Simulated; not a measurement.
Consider the hydrogenolysis of a Zn–F bond: `C[CH2][Zn][F]` + H₂ → `C[CH2][ZnH]` + H–F.

Calculated with an electronic-structure code (gas phase, PBE0-D4/def2-TZVP geometries, no zero-point term in ΔE). CCSD(T)/CBS is the MP2 limit (def2-TZVPP, def2-QZVPP) plus CCSD(T) − MP2 in def2-TZVPP, frozen cores. This one scheme is used for every species. Functionals use def2-TZVPP. Scalar relativity is left out up to krypton. Each species was taken in one conformer, which may not be the lowest.

`C[CH2][Zn][F]`:

```xyz
9

C    -0.173   -0.186    1.125
C    -0.372   -0.357   -0.379
Zn    0.747    0.753   -1.489
F     1.766    1.762   -2.503
H    -0.379    0.835    1.453
H    -0.840   -0.846    1.688
H     0.848   -0.423    1.433
H    -0.189   -1.394   -0.675
H    -1.409   -0.143   -0.655
```

H₂:

Z-matrix (Å, degrees):
```
H
H 1 0.746
```

`C[CH2][ZnH]`:

Cartesian coordinates in Å:
```
C 0.587 -0.510 -0.833
C -0.600 0.157 -0.137
Zn -0.283 0.727 1.706
H 1.455 0.153 -0.888
H 0.345 -0.804 -1.860
H 0.912 -1.415 -0.311
H -1.461 -0.521 -0.134
H -0.923 1.036 -0.707
H -0.032 1.177 3.165
```

H–F:

Cartesian coordinates in Å:
```
F -0.033 0.458 -0.017
H 0.033 -0.458 0.017
```

```csv
level,ΔE (eV)
r2SCAN-D4,0.82
PBE0-D4,0.68
PBE,0.76
BLYP,0.86
r2SCANh,0.79
HF/def2-SVP,0.66
HF/def2-QZVPP,0.75
SCS-MP2/def2-QZVPP,0.82
```

Problem. What does CCSD(T)/CBS give? (Best estimate.)

Solution. Computed: +0.78 eV. The listed levels differ from it by 0.04, -0.10, -0.02, 0.08, 0.01, -0.12, -0.03, 0.04 eV.

Largest T1 diagnostic among the species: 0.015.

At CCSD(T), def2-SVP lies −0.06 eV from the extrapolated value and def2-TZVPP −0.08 eV. From BLYP to BHLYP (50 % exact exchange), in def2-TZVPP and without D4, ΔE moves by −0.12 eV. Leaving LDA and LC-ωPBE aside and taking each functional with its dispersion term where it has one, the values, not all of them listed here, spread over 0.17 eV, from HSE06-D4 to BLYP-D4. LDA lies −0.08 eV from PBE without D4.

Wall times of runs on species here (2 to 9 atoms): CCSD(T)/def2-SVP single point (2 runs), 0.1 to 0.15 s each on 2 threads; BLYP-D4/def2-TZVPP single point (4 runs), 0.1 to 1.8 s each on 2 to 4 threads; r2SCAN-D4/def2-TZVPP single point (4 runs), 0.2 to 4.5 s each on 2 to 4 threads; PBE0-D4/def2-TZVP vibrational analysis (4 runs), 0.15 to 99 s each on 2 to 4 threads. They ran on Arm Neoverse V1 or Arm Neoverse V2 (where recorded). Some hosts were shared with other jobs. The program was a development build.
